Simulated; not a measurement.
`[SiH3]B1C[SiH2]1` + `C=C(N)Br` → `C=C(Br)N[SiH3]` + `B1C[SiH2]1`  (cleavage of the Si–B bond)

Program: an electronic-structure code. Geometries: PBE0-D4/def2-TZVP. ΔE: electronic, gas phase. CBS: MP2 limit from def2 TZ/QZ plus the TZ coupled-cluster correction, frozen cores. Functionals use def2-TZVPP. For Br outer-core shells are correlated without core-valence functions, which leaves a few kJ/mol of doubt a bond. Scalar relativity is left out up to krypton. One conformer a species, not always the lowest.

CCSD(T)/CBS gives -11.4 kcal/mol.

Q: Another level gave -11.5 kcal/mol. Which?
A. PBE/def2-TZVPP
B. SCS-MP2/def2-TZVPP
C. B2PLYP/def2-TZVPP
D. PBE0/def2-TZVPP

A: C. B2PLYP -11.5, PBE0 -8.2, SCS-MP2/def2-TZVPP -12.7, PBE -6.9 kcal/mol.

Largest T1 diagnostic among the species: 0.014.

From PBE to PBE0 (25 % exact exchange), in def2-TZVPP and without D4, ΔE moves by −1.3 kcal/mol. In def2-TZVPP, CCSD(T) changes the Hartree–Fock value by +3.0 kcal/mol (the triples alone add +0.4 kcal/mol) and MP2 changes it by +1.5 kcal/mol.

CCSD(T)/CBS has its own doubt, a few kJ/mol and more with outer-core shells, so smaller differences from it don't rank the levels.

Wall times of runs on species here (8 to 11 atoms): PBE0-D4/def2-TZVPP single point (4 runs), 1.9 to 4.9 s each; CCSD(T)/def2-TZVPP single point (4 runs), 19 s to 7.1 min each. They ran on 2 to 4 threads of Arm Neoverse V1 or Arm Neoverse V2. The hosts were shared, and the program was a development build.
